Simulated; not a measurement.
Reactions of C2H4AlCl, SMILES `[Cl][Al]1[CH2][CH2]1`.

Program: an electronic-structure code. Geometries: PBE0-D4/def2-TZVP. ΔE: electronic, gas phase. CCSD(T)/CBS adds triple-zeta CCSD(T) − MP2 to the extrapolated MP2 energy (def2 sets, frozen cores). This one scheme is used for every species. Elements past krypton have def2 core potentials. For I outer-core shells are correlated without core-valence functions, which leaves a few kJ/mol of doubt a bond. One conformer a species, not always the lowest. Close contacts that the SMILES don't draw, and that count in the energies: Al···I 2.87 Å in `I[CH2][Al]1[CH2][CH2]1`.

Problem. Order these by ΔE at CCSD(T)/CBS, lowest first. (Estimate.)
A. `[Cl][Al]1[CH2][CH2]1` + `CC(=N)CI` → `I[CH2][Al]1[CH2][CH2]1` + `CC(=N)Cl`
B. `[Cl][Al]1[CH2][CH2]1` + NH₃ → `[NH2][Al]1[CH2][CH2]1` + HCl
C. `[Cl][Al]1[CH2][CH2]1` + H₂ → `[CH2]1[CH2][AlH]1` + HCl
D. `[Cl][Al]1[CH2][CH2]1` + CH₄ → `[CH3][Al]1[CH2][CH2]1` + HCl

Solution. B (+17.0 kcal/mol), C (+32.8 kcal/mol), A (+35.7 kcal/mol), D (+38.1 kcal/mol).

Largest T1 diagnostic: 0.012, for `CC(=N)Cl`.

Wall times of runs on species here (2 to 11 atoms): PBE0-D4/def2-TZVP relaxation (11 runs), 0.15 to 38 s each; PBE0-D4/def2-TZVP vibrational analysis (10 runs), 0.15 s to 3.5 min each. They ran on 2 to 4 threads of various AMD EPYC, Arm Neoverse and Intel Xeon processors (where recorded). Some hosts were shared, and the program was a development build.
